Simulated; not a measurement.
cis-[MnF2(acac)2]- (C₁₀H₁₄F₂MnO₄⁻). Total charge -1; quintet. Geometry PBE-D4/def2-SVP; atoms count from 1.

```xyz
31

C    -0.614    1.039    1.508
C    -0.353    2.516    1.762
C    -1.152    0.245    2.538
C    -1.394   -1.157    2.411
C    -2.036   -1.887    3.589
C     0.429    0.724   -2.715
C     0.535    1.951   -3.618
C     1.639    0.097   -2.290
C     1.692   -1.021   -1.432
C     3.046   -1.634   -1.103
F    -2.769   -0.216   -0.246
F    -1.816   -2.315   -1.528
Mn   -1.166   -0.918   -0.629
O    -0.314    0.645    0.330
O    -1.129   -1.851    1.395
O    -0.734    0.359   -2.403
O     0.703   -1.602   -0.874
H    -0.500    2.811    2.819
H     0.680    2.767    1.446
H    -1.035    3.111    1.119
H    -1.390    0.733    3.496
H    -2.042   -1.296    4.527
H    -1.512   -2.850    3.754
H    -3.085   -2.135    3.319
H     0.245    2.847   -3.029
H     1.550    2.112   -4.033
H    -0.198    1.861   -4.445
H     2.591    0.492   -2.674
H     3.886   -1.144   -1.631
H     3.030   -2.714   -1.357
H     3.212   -1.570   -0.007
```

Single mean-field runs in def2-TZVP are fitted with def2-universal-jkfit.

Problem. Estimate the Mulliken populations of the heavy atoms from the PBE0/def2-TZVP orbitals of the program.

Solution. 
| atom | charge (e) | spin (α − β) | d electrons |
| --- | --- | --- | --- |
| C1 | 0.39 | 0.01 | – |
| C2 | -0.40 | 0.00 | – |
| C3 | -0.43 | 0.00 | – |
| C4 | 0.38 | 0.01 | – |
| C5 | -0.39 | 0.00 | – |
| C6 | 0.38 | 0.01 | – |
| C7 | -0.39 | 0.00 | – |
| C8 | -0.46 | 0.00 | – |
| C9 | 0.39 | 0.01 | – |
| C10 | -0.39 | 0.00 | – |
| F11 | -0.50 | 0.02 | – |
| F12 | -0.50 | 0.03 | – |
| Mn13 | 0.94 | 3.93 | 5.16 |
| O14 | -0.40 | -0.03 | – |
| O15 | -0.40 | 0.02 | – |
| O16 | -0.40 | 0.02 | – |
| O17 | -0.37 | -0.03 | – |
Mulliken values depend strongly on the basis.

Problem. Where does the spin sit?

Solution. Summed by element: C 0.04, F 0.05, Mn 3.93, O -0.03, H 0.00, of 4 unpaired in all. Largest on single atoms: Mn13 3.93, O17 -0.03, O14 -0.03.

Problem. And the Mayer bond orders between heavy atoms (over 0.3)?

Solution. F11–Mn13 0.80 (1.79 Å); F12–Mn13 0.83 (1.78 Å); Mn13–O14 0.46 (2.02 Å); Mn13–O17 0.49 (2.00 Å); C1–C2 0.96 (1.52 Å); C1–C3 1.43 (1.41 Å); C1–O14 1.47 (1.28 Å); C3–C4 1.29 (1.43 Å); C4–C5 0.97 (1.53 Å); C4–O15 1.62 (1.26 Å); C6–C7 0.96 (1.53 Å); C6–C8 1.28 (1.43 Å); C6–O16 1.64 (1.26 Å); C8–C9 1.40 (1.41 Å); C9–C10 0.97 (1.52 Å); C9–O17 1.48 (1.28 Å).
